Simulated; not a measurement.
Results of a calculation; reference values are marked as such.
Ra, 88 electrons, occupied as [Xe] 4f14 5d10 6s1.5 6p6 7s2 6d0.5 (fractional occupations, a model configuration). Level of theory: Dirac Kohn-Sham, PBE, spin-unpolarised, spherical densities, finite nucleus; open shells fill j = l - 1/2 first; Fermi nuclear charge, rms radius 5.7211 fm (a radial shooting solver on a logarithmic mesh with Libxc functionals).

Unscreened Slater integrals over Kohn-Sham orbitals (cm^-1). Large and small components are both included. Empty in this configuration: 6d5/2.

\begin{tabular}{lr}
integral & value \\ \hline
F0(6d3/2,6d3/2) & 52892 \\
F2(6d3/2,6d3/2) & 26667 \\
F0(6d3/2,7s1/2) & 46762 \\
G2(6d3/2,7s1/2) & 19252 \\
F0(6d3/2,6p3/2) & 64795 \\
F2(6d3/2,6p3/2) & 28235 \\
G1(6d3/2,6p3/2) & 29894 \\
G3(6d3/2,6p3/2) & 18448 \\
F0(6d3/2,6p1/2) & 66320 \\
G1(6d3/2,6p1/2) & 23271 \\
F0(6d3/2,6d5/2) & 51310 \\
F2(6d3/2,6d5/2) & 25764 \\
G2(6d3/2,6d5/2) & 25715 \\
G4(6d3/2,6d5/2) & 16641 \\
F0(7s1/2,7s1/2) & 43270 \\
F0(7s1/2,6p3/2) & 53136 \\
G1(7s1/2,6p3/2) & 5904.4 \\
F0(7s1/2,6p1/2) & 53877 \\
G1(7s1/2,6p1/2) & 3644.1 \\
F0(7s1/2,6d5/2) & 45763 \\
G2(7s1/2,6d5/2) & 19904 \\
F0(6p3/2,6p3/2) & 92301 \\
F2(6p3/2,6p3/2) & 50285 \\
F0(6p3/2,6p1/2) & 97608 \\
G2(6p3/2,6p1/2) & 50856 \\
F0(6p3/2,6d5/2) & 61898 \\
F2(6p3/2,6d5/2) & 25810 \\
G1(6p3/2,6d5/2) & 25964 \\
G3(6p3/2,6d5/2) & 16061 \\
F0(6p1/2,6p1/2) & 104340 \\
F0(6p1/2,6d5/2) & 63194 \\
G3(6p1/2,6d5/2) & 12374 \\
F0(6d5/2,6d5/2) & 49864 \\
F2(6d5/2,6d5/2) & 25035 \\
F4(6d5/2,6d5/2) & 16179 \\
\end{tabular}

Run time: the calculation behind this took 0.26 s on one thread (processor not recorded).
